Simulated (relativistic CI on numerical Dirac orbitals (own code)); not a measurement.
Computed by Dirac-Coulomb-Breit CI, KLI orbitals optimised for each configuration, model QED, unscaled Slater integrals (own radial code, finite nucleus).

The strongest absorption lines from the ground level of an ion, among the configurations computed and to levels below about 4730 eV (vacuum wavelength in Å, gf): 2.7936 (1.2), 2.7951 (0.72), 2.7966 (0.4), 6.3811 (1.1), 6.5677 (1.1), 16.262 (0.84), 16.335 (0.51), 16.338 (1.1).

**Question.** Which ion is it?
A. Es LXXVIII
B. Es LXXXII
C. Sg LXXXVII
D. Es LXXX

**Answer.** D. Es LXXX has 20 electrons and the ground level 3s²3p⁶3d² ³F2; the strongest line goes to 3s²3p⁵3d²4s ³G°3. The pattern of lines fixes the number of electrons, and along that sequence the line energies rise steadily with the charge (about as its square where n changes within one kind of shell, about linearly where n is kept but much faster in heavy ions where fine structure, which grows about as Z⁴, sets the gap, and irregularly where shells cross), which fixes Z. Configurations outside the model, such as inner-shell arrays, can give stronger lines. At this charge energies of transitions that change n are usually good to better than 1 %, and those within a shell (Δn = 0) to a few per cent.

LS names give the leading component of a level, which can be under half, so a name can repeat, a term be missing and a line seem to break the LS rules.

Run time: the calculation behind this took 1.4 s (wall time) on one thread of Intel Xeon Platinum 8375C (Ice Lake). The host was shared with other jobs.
